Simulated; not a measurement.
Yb(CH2SiH3)3 (C₃H₁₅Si₃Yb). Total charge 0; doublet. Geometry r2SCAN-D4/def2-SVP; atoms count from 1.

```xyz
22

Yb   -0.213   -0.471    0.188
C     0.971   -0.035    2.212
Si   -0.158    1.369    2.578
H     1.051   -0.790    3.011
H     1.977    0.272    1.873
H    -1.025    1.476    1.292
H    -1.171    1.067    3.634
H     0.368    2.756    2.739
C    -2.088   -1.326   -1.017
Si   -1.353   -3.008   -0.988
H    -3.088   -1.249   -0.560
H    -2.089   -0.847   -2.011
H    -0.934   -3.647   -2.271
H     0.009   -2.797   -0.261
H    -2.040   -3.999   -0.106
C     1.211    0.405   -1.426
Si    1.359    2.254   -1.341
H     2.217   -0.041   -1.280
H     0.866    0.110   -2.438
H     0.017    2.902   -1.551
H     1.813    2.679    0.030
H     2.298    2.919   -2.310
```

In the def2 sets Yb takes a core potential; there is no spin–orbit coupling. With an open 4f shell the SCF may have ended on a state above the lowest. No other spin state of charge 0 was run.

Question: Estimate the Mulliken populations from the PBE0/def2-TZVP orbitals of the program.

Answer: 
| atom | charge (e) | spin (α − β) | d electrons |
| --- | --- | --- | --- |
| Yb1 | 0.86 | 0.93 | 11.02 |
| C2 | -0.61 | 0.04 | – |
| Si3 | 0.13 | 0.00 | – |
| H4 | 0.16 | 0.00 | – |
| H5 | 0.16 | 0.00 | – |
| H6 | -0.01 | 0.00 | – |
| H7 | -0.01 | 0.00 | – |
| H8 | 0.00 | 0.00 | – |
| C9 | -0.66 | 0.03 | – |
| Si10 | 0.15 | 0.00 | – |
| H11 | 0.16 | 0.00 | – |
| H12 | 0.16 | 0.00 | – |
| H13 | -0.01 | 0.00 | – |
| H14 | -0.04 | 0.00 | – |
| H15 | -0.01 | 0.00 | – |
| C16 | -0.76 | 0.00 | – |
| Si17 | 0.14 | 0.00 | – |
| H18 | 0.15 | 0.00 | – |
| H19 | 0.16 | 0.00 | – |
| H20 | -0.04 | 0.00 | – |
| H21 | -0.04 | 0.00 | – |
| H22 | -0.04 | 0.00 | – |
Mulliken values and Mayer orders depend strongly on the basis.

Question: Where does the spin sit?

Answer: Summed by element: Yb 0.93, C 0.07, Si 0.00, H 0.01, of 1 unpaired in all. Largest on single atoms: Yb1 0.93, C2 0.04, C9 0.03.

Question: And the Mayer bond orders between bonded heavy atoms (over 0.3)?

Answer: Yb1–C2 0.69 (2.39 Å); Yb1–C9 0.68 (2.39 Å); Yb1–C16 0.82 (2.32 Å); C2–Si3 1.09 (1.84 Å); C9–Si10 1.11 (1.84 Å); C16–Si17 1.06 (1.86 Å).
